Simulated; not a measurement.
Reactions of `[SiH3][SiH2][SiH2][SiH2][GeH2][SiH3]`.

Gas-phase electronic energies from the program, PBE0-D4/def2-TZVP geometries. CBS: MP2 limit from def2 TZ/QZ plus the TZ coupled-cluster correction, frozen cores. This one scheme is used for every species. Functionals use def2-TZVPP. For Ge outer-core shells are correlated without core-valence functions, which leaves a few kJ/mol of doubt a bond. Scalar relativity is left out up to krypton. One conformer a species, not always the lowest.

```
                                                                                                                         reaction  B2PLYP (kJ/mol)  ωB97X-V (kJ/mol)  CCSD(T)/CBS(def2) (kJ/mol)
            `[SiH3][SiH2][SiH2][SiH2][GeH2][SiH3]` + `N[SiH2]O[SiH3]` → `[SiH3]N[SiH2]O[SiH3]` + `[SiH3][SiH2][SiH2][SiH2][GeH3]`              -34               -31                         -29
              `[SiH3][SiH2][SiH2][SiH2][GeH2][SiH3]` + `B[SiH2][GeH3]` → `B[SiH2][SiH2][SiH3]` + `[SiH3][GeH2][SiH2][SiH2][GeH3]`                0                 2                           2
                                 `[SiH3][SiH2][SiH2][SiH2][GeH2][SiH3]` + CH₃SH → `C[S][GeH2][SiH3]` + `[SiH3][SiH2][SiH2][SiH3]`              -21               -13                         -11
                                    `[SiH3][SiH2][SiH2][SiH2][GeH2][SiH3]` + `BS` → `BS[SiH2][SiH2][SiH3]` + `[SiH3][GeH2][SiH3]`              -39               -32                         -33
`[SiH3][SiH2][SiH2][SiH2][GeH2][SiH3]` + `[F][GeH2][SiH2][SiH3]` → `[SiH3][SiH2][SiH2][GeH2][SiH2][SiH3]` + `F[SiH2][GeH2][SiH3]`              -83               -77                         -88
```

Largest T1 diagnostic: 0.015, for `BS[SiH2][SiH2][SiH3]`.

Wall times of runs on species here (5 to 20 atoms): PBE0-D4/def2-TZVPP single point (16 runs), 0.35 to 6.5 s each on 2 to 4 threads, plus one NVIDIA H100 GPU for 5 of the runs; PBE0-D4/def2-TZVP vibrational analysis (8 runs), 7.5 s to 5.1 min each on 2 to 4 threads. They ran on various AMD EPYC, Arm Neoverse and Intel Xeon processors (where recorded). Some hosts and some GPUs were shared, and the program was a development build.
